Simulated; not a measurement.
The numbers below are computed, except where a source is named.
Species: Po LXXI. Configuration: [Ne] 3s2 3p2 (the NIST ground configuration).

Level of theory: scalar-relativistic Kohn-Sham, r2SCAN, spin-polarised, spherical densities, finite nucleus; open shells are filled with parallel spins first (spin-orbit coupling, left out, can overturn this in heavy ions); meta-GGA in the generalised Kohn-Sham scheme; Fermi nuclear charge, rms radius 5.5628 fm (a radial shooting solver on a logarithmic mesh with Libxc functionals).

Energy parts (eV):
part                      energy
total                 -436299.52
kinetic                515174.02
electron-nucleus      -981768.88
Hartree                 35279.23
exchange-correlation    -4983.89

Orbitals (lengths in bohr, moments of r in powers of bohr; <r^-3> diverges for s and p1/2; r(max) is where P^2 peaks; r(90%) holds 90 % of the orbital's charge):
orbital  occ.  eigenvalue (eV)  <1/r>  r(90%)  <r^-3>    r(max)
1s up       1        -99592.35  105.2  0.0285       -  0.009477
1s down     1        -99578.05  105.2  0.0285       -  0.009477
2s up       1        -22862.25  25.05   0.100       -   0.05492
2s down     1        -22855.87  25.05   0.100       -   0.05493
2p up       3        -20421.80  21.79  0.0957   33460   0.04585
2p down     3        -20409.74  21.79  0.0957   33430   0.04587
3s up       1        -9252.047  10.04   0.228       -    0.1486
3s down     1        -9209.129  10.03   0.228       -    0.1486
3p up       2        -8535.967  9.114   0.231    9459    0.1472
3p down     0        -8493.866  9.106   0.231    9447    0.1472

The highest occupied level is 3p up at -8536.0 eV. The electron density at the nucleus is 3.485e+06 e/bohr^3 (large components only). The density falls to 0.001 e/bohr^3 at r = 0.48 bohr. For comparison, the ionisation energy in NIST's Atomic Spectra Database is 9050 eV (theoretical). In exact Kohn-Sham theory the highest level is minus the ionisation energy; the functional's error, spin-orbit coupling or QED terms that a run lacks, the filling of open shells and the uncertainty of a tabulated value can all part the two. The spin density at the nucleus is -20.1 e/bohr^3 (1s -296.7, 2s 101.3, 3s 175.3).

Timing: the run behind this took 0.09 s of wall time on one thread (processor not recorded).
